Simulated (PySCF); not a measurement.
C₃H₅GeNO, SMILES C=[CH][Ge@@H]1[N]=C[O]1. Atoms are numbered in the order given.

```xyz
11

C     -2.4025    -0.5444    -0.2210
C     -1.7131     0.5867    -0.0402
Ge     0.1751     0.5073     0.2945
N      1.3945     0.1584    -1.1001
C      1.4474    -1.0290    -0.6148
O      0.6905    -1.3054     0.4667
H     -1.9105    -1.5226    -0.1906
H     -3.4834    -0.5376    -0.3987
H     -2.2224     1.5569    -0.0612
H      0.6727     1.3796     1.4564
H      2.0635    -1.8555    -1.0062
```

Geometry optimised at PBE0-D3(BJ)/def2-SVP. The structure was generated by enumeration; whether it is a known compound was not checked. Other conformers were not sampled.

Level of theory: ωB97X/def2-TZVP (PySCF).

ESP charges are fitted to the potential on shells at 1.4 to 2.0 van der Waals radii. Atomic charges (e):

| atom | Löwdin | ESP fit | meta-Löwdin | IAO |
|---|---|---|---|---|
| C1 | -0.18 | -0.27 | -0.19 | -0.24 |
| C2 | -0.35 | -0.39 | -0.34 | -0.42 |
| Ge3 | 0.59 | 0.98 | 0.99 | 1.12 |
| N4 | -0.12 | -0.75 | -0.55 | -0.62 |
| C5 | -0.43 | 0.48 | 0.23 | 0.23 |
| O6 | 0.01 | -0.57 | -0.59 | -0.61 |
| H7 | 0.13 | 0.18 | 0.13 | 0.16 |
| H8 | 0.13 | 0.17 | 0.13 | 0.16 |
| H9 | 0.14 | 0.18 | 0.13 | 0.16 |
| H10 | -0.04 | -0.12 | -0.07 | -0.09 |
| H11 | 0.12 | 0.09 | 0.12 | 0.15 |
